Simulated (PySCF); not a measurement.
## Correlation energy of Mt⁷⁷⁺ (meitnerium, charge +77)

Starting occupation: [Ar] 3d10 4s2 4p2, 4p1/2 with m_j = -1/2, +1/2. Calculation: PySCF 2.14, in an even-tempered Gaussian basis (15 s from 17 bohr⁻², ratio 2.8; 14 p from 22 bohr⁻², ratio 2.8; 8 d from 40 bohr⁻², ratio 2.8; 4 f from 90 bohr⁻², ratio 3); X2C-1e with screened-nucleus spin-orbit coupling, Gaussian nucleus. Frozen: [Ne]; 22 electrons correlated; the 60 highest virtual spinors left out.

MP2 pair energies summed by pair of shells (mhartree):

```json
{"pair": "3d3/2-3d5/2", "energy": "-189.59", "share (%)": "19.4"}
{"pair": "3d5/2-3d5/2", "energy": "-135.53", "share (%)": "13.9"}
{"pair": "3d5/2-3p3/2", "energy": "-69.76", "share (%)": "7.1"}
{"pair": "3d3/2-3d3/2", "energy": "-58.17", "share (%)": "5.9"}
{"pair": "3d5/2-4p1/2", "energy": "-52.80", "share (%)": "5.4"}
{"pair": "3d3/2-3p3/2", "energy": "-48.36", "share (%)": "4.9"}
{"pair": "3d5/2-4s1/2", "energy": "-48.01", "share (%)": "4.9"}
{"pair": "3d3/2-4p1/2", "energy": "-33.19", "share (%)": "3.4"}
{"pair": "4p1/2-4s1/2", "energy": "-32.31", "share (%)": "3.3"}
{"pair": "3d3/2-4s1/2", "energy": "-29.12", "share (%)": "3.0"}
{"pair": "3p3/2-3p3/2", "energy": "-28.03", "share (%)": "2.9"}
{"pair": "3d5/2-3s1/2", "energy": "-25.94", "share (%)": "2.7"}
{"pair": "4s1/2-4s1/2", "energy": "-23.82", "share (%)": "2.4"}
{"pair": "3p1/2-3p3/2", "energy": "-23.80", "share (%)": "2.4"}
{"pair": "3p3/2-4p1/2", "energy": "-23.57", "share (%)": "2.4"}
{"pair": "3d5/2-3p1/2", "energy": "-23.55", "share (%)": "2.4"}
{"pair": "3p3/2-4s1/2", "energy": "-23.04", "share (%)": "2.4"}
{"pair": "4p1/2-4p1/2", "energy": "-22.84", "share (%)": "2.3"}
{"pair": "3d3/2-3s1/2", "energy": "-17.91", "share (%)": "1.8"}
{"pair": "3d3/2-3p1/2", "energy": "-16.03", "share (%)": "1.6"}
{"pair": "3p3/2-3s1/2", "energy": "-14.15", "share (%)": "1.4"}
{"pair": "3p1/2-3s1/2", "energy": "-7.66", "share (%)": "0.8"}
{"pair": "3p1/2-3p1/2", "energy": "-6.02", "share (%)": "0.6"}
{"pair": "3p1/2-4s1/2", "energy": "-5.79", "share (%)": "0.6"}
{"pair": "3s1/2-4p1/2", "energy": "-5.36", "share (%)": "0.5"}
{"pair": "3p1/2-4p1/2", "energy": "-5.27", "share (%)": "0.5"}
{"pair": "3s1/2-3s1/2", "energy": "-4.46", "share (%)": "0.5"}
{"pair": "3s1/2-4s1/2", "energy": "-4.14", "share (%)": "0.4"}
```

Total MP2 correlation energy: -978.22 mhartree.

At this charge the one-electron X2C treatment keeps the bare 1/r₁₂, with no two-electron picture change or Breit term. The effect here is smaller than on the frozen 1s shell.

Timing: the PySCF run behind this needed 5.2 s on one thread of Arm Neoverse V1. The host was shared with other jobs, which can slow a run. Work shared with other runs, such as the integrals, isn't counted.
